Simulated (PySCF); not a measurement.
**Computed vibrations of [Eu(CH3)3]−**

[Eu(CH3)3]− (singlet in the valence; each metal's 4f electrons, 7 of them, lie in its core potential, out of spins and levels). PySCF 2.14.0, RKS PBE0, Eu lcecp-0-SVP with ECP53, C def2-SVP, H def2-SVP; non-relativistic Hamiltonian with scalar-relativistic core potentials where named; density fitting; no spin-orbit coupling. Central differences of gradients.

```xyz
13

Eu    0.0000    0.0000    0.0000
C     2.7087   -0.0052    0.0000
H     3.1610    0.5100   -0.8780
H     3.1610    0.5100    0.8780
H     3.1698   -1.0183    0.0000
C    -1.3499    2.3484    0.0000
H    -2.0221    2.4825   -0.8780
H    -2.0221    2.4825    0.8780
H    -0.7030    3.2543    0.0000
C    -1.3588   -2.3432    0.0000
H    -1.1389   -2.9925   -0.8780
H    -1.1389   -2.9925    0.8780
H    -2.4668   -2.2360    0.0000
```

Run from Python with OMP_NUM_THREADS=2. Where DIIS fails, smearing, a level shift and second-order steps follow.
It took 96 s on 2 threads of Arm Neoverse V1 (shared host).

Q: What are the harmonic wavenumbers and infrared intensities?

A: Modes are labelled in C3h; negative numbers are unstable modes, those under 60 cm⁻¹ near the noise; a finer grid moves soft modes by up to 10 cm⁻¹.
| cm⁻¹ | km/mol | symmetry |
| --- | --- | --- |
| -57 | – | a'' |
| -55 | – | e'' |
| -55 | – | e'' |
| 41 | 40.7 | a'' |
| 63 | 3.7 | e' |
| 63 | 3.7 | e' |
| 254 | 0.0 | a' |
| 268 | 0.0 | e'' |
| 268 | 0.0 | e'' |
| 274 | 38.0 | e' |
| 274 | 38.0 | e' |
| 297 | 0.0 | a' |
| 313 | 276.0 | a'' |
| 365 | 153.0 | e' |
| 365 | 153.0 | e' |
| 1065 | 0.2 | e' |
| 1065 | 0.2 | e' |
| 1066 | 0.0 | a' |
| 1419 | 0.0 | a' |
| 1421 | 3.3 | e' |
| 1421 | 3.3 | e' |
| 1422 | 0.0 | e'' |
| 1422 | 0.0 | e'' |
| 1422 | 12.2 | a'' |
| 2933 | 160.3 | e' |
| 2933 | 160.3 | e' |
| 2937 | 0.0 | a' |
| 3009 | 0.0 | e'' |
| 3009 | 0.0 | e'' |
| 3010 | 308.3 | a'' |
| 3017 | 0.0 | a' |
| 3018 | 152.8 | e' |
| 3018 | 152.8 | e' |

Q: Is this a minimum?

A: Probably not: 3 unstable, though so soft as to be near the noise; the lowest moves the atoms so:
```
Eu   0.00  0.00  0.00
C    0.00  0.00  0.00
H   -0.01 -0.29 -0.18
H    0.01  0.29 -0.18
H    0.00  0.00  0.32
C    0.00  0.00  0.00
H    0.26  0.13 -0.18
H   -0.26 -0.13 -0.18
H    0.00  0.00  0.32
C    0.00  0.00  0.00
H   -0.24  0.16 -0.18
H    0.24 -0.16 -0.18
H    0.00  0.00  0.32
```

An lcecp potential fixes the number of 4f electrons, so in runs with it no electron can move into or out of that shell.
